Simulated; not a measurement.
Results of a calculation; reference values are marked as such.
All-electron atom: Rf III in [Rn] 5f14 7p2 (not the ground configuration).

Code: a radial shooting solver on a logarithmic mesh with Libxc functionals. Model: scalar-relativistic Kohn-Sham, PBE, spin-polarised, spherical densities, point nucleus; open shells are filled with parallel spins first (spin-orbit coupling, left out, can overturn this in heavy ions).

Energy parts (eV):
total: -1048278.78
kinetic: 1322737.00
electron-nucleus: -2734532.43
Hartree: 379647.34
exchange-correlation: -16130.69

Orbitals (lengths in bohr, moments of r in powers of bohr):
orbital  occ.  eigenvalue (eV)       <r^4>
1s up       1        -158339.4   9.732e-08
1s down     1        -158339.4   9.732e-08
2s up       1        -31132.70  0.00001247
2s down     1        -31132.69  0.00001247
2p up       3        -24430.91  0.00001338
2p down     3        -24430.90  0.00001338
3s up       1        -8172.339   0.0004404
3s down     1        -8172.332   0.0004404
3p up       3        -6364.612   0.0005950
3p down     3        -6364.604   0.0005950
3d up       5        -5110.849   0.0004699
3d down     5        -5110.841   0.0004699
4s up       1        -2243.595    0.008409
4s down     1        -2243.582    0.008409
4p up       3        -1657.707     0.01275
4p down     3        -1657.694     0.01275
4d up       5        -1179.795     0.01556
4d down     5        -1179.780     0.01556
4f up       7        -709.1781     0.01512
4f down     7        -709.1646     0.01512
5s up       1        -548.5806      0.1313
5s down     1        -548.5546      0.1313
5p up       3        -358.7878      0.2312
5p down     3        -358.7657      0.2311
5d up       5        -191.8770      0.4319
5d down     5        -191.8469      0.4316
6s up       1        -100.1977       2.948
6s down     1        -100.0789       2.942
6p up       3         -55.3929       7.891
6p down     3         -55.2253       7.792
5f up       7         -39.8904       2.118
5f down     7         -39.8160       2.089
7s up       0         -22.8955       108.0
7s down     0         -21.8474       93.73
6d up       0         -21.1183       50.11
6d down     0         -20.5768       42.65
7p up       2         -15.0657       291.9
6f up       0          -6.3957        1189

The highest occupied level is 7p up at -15.066 eV. The configuration is held as typed, so some empty levels lie below it. The density falls to 0.001 e/bohr^3 at r = 4.90 bohr. Spin moment in Bohr magnetons: 2.

The run behind this needed 0.37 s of wall time on one thread (processor not recorded).
